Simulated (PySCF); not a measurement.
C2H12Si3.
Atom-mapped SMILES: `[SiH3:1][CH2:2][CH:3]([SiH3:4])[SiH3:5]` (hydrogens: H6, H7, H8 on Si1; H9, H10 on C2; H11 on C3; H12, H13, H14 on Si4; H15, H16, H17 on Si5)

The same species was optimised twice, with GFN2-xTB and with PBE0-D3(BJ)/def2-SVP (PySCF), and the same property calculations (PySCF, gas phase) were run on both structures.

```tsv
coordinate	GFN2-xTB	PBE0-D3(BJ)/def2-SVP	change
Si5–H15 (Å)	1.463	1.495	+0.032
Si5–H16 (Å)	1.464	1.496	+0.032
Si1–H7 (Å)	1.463	1.494	+0.031
Si1–H8 (Å)	1.466	1.496	+0.030
Si4–H12 (Å)	1.466	1.496	+0.030
Si4–H14 (Å)	1.465	1.494	+0.029
Si4–H13 (Å)	1.465	1.495	+0.030
Si1–H6 (Å)	1.466	1.495	+0.029
Si5–H17 (Å)	1.468	1.497	+0.029
C3–Si5 (Å)	1.908	1.893	-0.015
C2–H9 (Å)	1.093	1.105	+0.012
C3–Si4 (Å)	1.904	1.892	-0.012
C3–H11 (Å)	1.096	1.107	+0.011
C2–H10 (Å)	1.096	1.106	+0.010
Si1–C2 (Å)	1.902	1.894	-0.008
C2–C3 (Å)	1.536	1.544	+0.008
C2–C3–H11 (°)	108.1	110.1	+2.0
Si1–C2–H9 (°)	109.7	108.0	-1.7
C3–C2–H9 (°)	109.2	110.6	+1.4
Si1–C2–H10 (°)	107.1	105.7	-1.4
Si4–C3–H11 (°)	107.1	105.8	-1.3
C2–C3–Si4 (°)	113.1	114.3	+1.2
Si5–C3–H11 (°)	106.6	105.3	-1.3
C3–C2–H10 (°)	109.2	110.4	+1.2
Si1–C2–C3–Si4 (°)	72	68	-4
```

Rotational constants: A = 2918, B = 1344, C = 981.2 MHz (GFN2-xTB) against A = 2966, B = 1338, C = 982.3 MHz (PBE0-D3(BJ)/def2-SVP). Point groups within 0.08 Å: C1 and C1.

On the GFN2-xTB structure: lowest singlet, TDDFT (eV) 7.09 [CAM-B3LYP/def2-SVPD]; lowest triplet, Tamm–Dancoff (eV) 6.75 [CAM-B3LYP/def2-SVPD]; isotropic polarisability (au) 105.9 [CAM-B3LYP/def2-SVPD]; HOMO (eV) -9.17 [CAM-B3LYP/def2-SVPD]; LUMO (eV) 0.89 [CAM-B3LYP/def2-SVPD]; dipole (D) 0.37 [CAM-B3LYP/def2-SVPD]; HOMO (eV) -7.93 [PBE0/pcSseg-1]; LUMO (eV) 0.21 [PBE0/pcSseg-1]; dipole (D) 0.38 [PBE0/pcSseg-1]; GIAO shielding of Si1 (ppm) 420.4 [PBE0/pcSseg-1]; GIAO shielding of C2 (ppm) 177.0 [PBE0/pcSseg-1]; GIAO shielding of C3 (ppm) 187.5 [PBE0/pcSseg-1]; GIAO shielding of Si4/Si5 (mean) (ppm) 413.7 [PBE0/pcSseg-1].

Question: What do these properties become on the PBE0-D3(BJ)/def2-SVP structure?

Answer: 
```
                                    property                level  on GFN2-xTB  on PBE0-D3(BJ)/def2-SVP  change
                  lowest singlet, TDDFT (eV)  CAM-B3LYP/def2-SVPD         7.09                     7.16   +0.07
           lowest triplet, Tamm–Dancoff (eV)  CAM-B3LYP/def2-SVPD         6.75                     6.83   +0.08
               isotropic polarisability (au)  CAM-B3LYP/def2-SVPD        105.9                    108.4    +2.5
                                   HOMO (eV)  CAM-B3LYP/def2-SVPD        -9.17                    -9.26   -0.09
                                   LUMO (eV)  CAM-B3LYP/def2-SVPD         0.89                     0.85   -0.04
                                  dipole (D)  CAM-B3LYP/def2-SVPD         0.37                     0.48   +0.11
energy, GFN2-xTB geometry as zero (kcal/mol)  CAM-B3LYP/def2-SVPD          0.0                     -1.6    -1.6
                                   HOMO (eV)        PBE0/pcSseg-1        -7.93                    -8.02   -0.09
                                   LUMO (eV)        PBE0/pcSseg-1         0.21                     0.18   -0.03
                                  dipole (D)        PBE0/pcSseg-1         0.38                     0.49   +0.11
energy, GFN2-xTB geometry as zero (kcal/mol)        PBE0/pcSseg-1          0.0                     -1.9    -1.9
                 GIAO shielding of Si1 (ppm)        PBE0/pcSseg-1        420.4                    416.3    -4.1
                  GIAO shielding of C2 (ppm)        PBE0/pcSseg-1        177.0                    176.3    -0.7
                  GIAO shielding of C3 (ppm)        PBE0/pcSseg-1        187.5                    187.6    +0.1
      GIAO shielding of Si4/Si5 (mean) (ppm)        PBE0/pcSseg-1        413.7                    410.4    -3.3
```

The heavy atoms differ by 0.032 Å rms after alignment. Among all bonds Si1–H7, Si5–H15 and Si5–H16 change most and about equally (+0.031 to +0.032 Å). Changes are differences of the printed values. Neither structure is proved a minimum here.

Conformer computed: `[SiH3:1][CH2:2][CH:3]([SiH3:4])[SiH3:5]`: Si1–C2–C3–Si4 68°.

Wall times with 17 atoms in the input: PBE0/pcSseg-1 NMR shielding (2 runs), 18 to 20 s each; PBE0-D3(BJ)/def2-SVP geometry optimisation, 42 s; TDDFT CAM-B3LYP/def2-SVPD (2 runs), 82 s to 2.2 min each. They ran on one thread of Arm Neoverse N1 or Arm Neoverse V1. This isn't a like-for-like benchmark. The hosts were shared, so the times are rough.
